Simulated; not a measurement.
`CB[SiH2]BC` + `[InH3]` → `C[BH][InH2]` + `CB[SiH3]`  (formal exchange of groups at a B–Si bond)

Gas-phase electronic energies from the program, PBE0-D4/def2-TZVP geometries. CCSD(T)/CBS adds triple-zeta CCSD(T) − MP2 to the extrapolated MP2 energy (def2 sets, frozen cores). Elements past krypton have def2 core potentials. For In outer-core shells are correlated without core-valence functions, which leaves a few kJ/mol of doubt a bond. One conformer a species, not always the lowest.

```tsv
species	CCSD/CBS(def2) energy (Eh)
`CB[SiH2]BC`	-420.72355
`[InH3]`	-191.56003
`C[BH][InH2]`	-256.19550
`CB[SiH3]`	-356.09006
```

Task: Work out ΔE.

Result: ΔE = (-256.19550) + (-356.09006) − (-420.72355) − (-191.56003) = -0.00198 Eh = -5.2 kJ/mol. CCSD(T)/CBS gives -3.5 kJ/mol.

Largest T1 diagnostic among the species: 0.014.

The D4 term adds +4.1 kJ/mol with B3LYP and +2.6 kJ/mol with PBE0; it sums over pairs of atoms, weighted by their polarisabilities, and B3LYP, whose exchange is more repulsive, gets the larger term.

B3LYP here is the variant with VWN-RPA as its local correlation; programs differ in this.

Wall times of runs on species here (4 to 15 atoms): PBE0-D4/def2-TZVP relaxation (4 runs), 6.5 to 64 s each on 2 to 4 threads; PBE0-D4/def2-TZVP vibrational analysis (3 runs), 30 s to 1.8 min each on 2 threads. The processor was Arm Neoverse V2 (where recorded). Some hosts were shared, and the program was a development build.
